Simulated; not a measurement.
Species: the einsteinium ion Es3+. Configuration: [Rn] 5f8 7s2 (not the ground configuration).

Calculated with a radial shooting solver on a logarithmic mesh with Libxc functionals: scalar-relativistic Kohn-Sham, BLYP, spin-polarised, spherical densities, point nucleus; open shells are filled with parallel spins first (spin-orbit coupling, left out, can overturn this in heavy ions).

Energy parts (Ry):
| part | energy |
|---|---|
| total | -67659.8748 |
| kinetic | 82669.4410 |
| electron-nucleus | -173826.2981 |
| Hartree | 24577.2736 |
| exchange-correlation | -1080.2914 |

Orbitals (lengths in bohr, moments of r in powers of bohr; <r^-3> diverges for s and p1/2; r(max) is where P^2 peaks):
orbital	occ.	eigenvalue (Ry)	<r^4>	<1/r>	r(max)	<r^-3>
1s up	1	-10248.14	1.300e-07	142.0	0.007034	-
1s down	1	-10248.14	1.300e-07	142.0	0.007034	-
2s up	1	-1974.811	0.00001715	33.45	0.04287	-
2s down	1	-1974.808	0.00001715	33.45	0.04287	-
2p up	3	-1591.265	0.00001707	26.56	0.03756	65440
2p down	3	-1591.263	0.00001707	26.56	0.03756	65440
3s up	1	-512.5894	0.0006040	12.21	0.1221	-
3s down	1	-512.5209	0.0006039	12.22	0.1221	-
3p up	3	-408.0572	0.0007703	10.31	0.1269	16340
3p down	3	-407.9842	0.0007702	10.31	0.1269	16350
3d up	5	-328.3004	0.0006016	9.473	0.1042	1685
3d down	5	-328.2425	0.0006014	9.474	0.1042	1686
4s up	1	-138.5182	0.01176	5.349	0.2709	-
4s down	1	-138.4740	0.01176	5.348	0.2709	-
4p up	3	-104.5237	0.01710	4.593	0.2936	4469
4p down	3	-104.4872	0.01709	4.593	0.2936	4468
4d up	5	-74.15617	0.02105	4.144	0.2960	426.1
4d down	5	-74.11519	0.02101	4.144	0.2961	426.0
4f up	7	-43.26278	0.02164	3.806	0.2534	98.04
4f down	7	-43.19724	0.02157	3.806	0.2536	98.03
5s up	1	-34.41435	0.1928	2.468	0.5525	-
5s down	1	-34.20690	0.1912	2.476	0.5517	-
5p up	3	-23.55583	0.3256	2.099	0.6187	1147
5p down	3	-23.29297	0.3231	2.106	0.6175	1157
5d up	5	-13.17655	0.6121	1.769	0.6896	92.51
5d down	5	-12.87725	0.6117	1.774	0.6878	93.22
5f up	7	-3.59957	2.747	1.280	0.8283	12.42
5f down	1	-3.31313	3.055	1.267	0.8279	12.21
6s up	1	-7.37813	3.969	1.087	1.140	-
6s down	1	-7.13781	4.133	1.075	1.145	-
6p up	3	-4.60812	9.119	0.8674	1.359	208.9
6p down	3	-4.44218	9.728	0.8517	1.371	199.0
7s up	1	-2.08894	100.7	0.4591	2.557	-
7s down	1	-2.05609	105.7	0.4532	2.592	-

The highest occupied level is 7s down at -27.974 eV. The density falls to 0.001 e/bohr^3 at r = 4.20 bohr. Summed over all electrons, <r^2> = 59.73 bohr^2, which gives a Langevin (diamagnetic) susceptibility term of -47.3 x 10^-6 cm^3/mol. Spin moment in Bohr magnetons: 6.

The run behind this needed 0.51 s of wall time on one thread (processor not recorded).
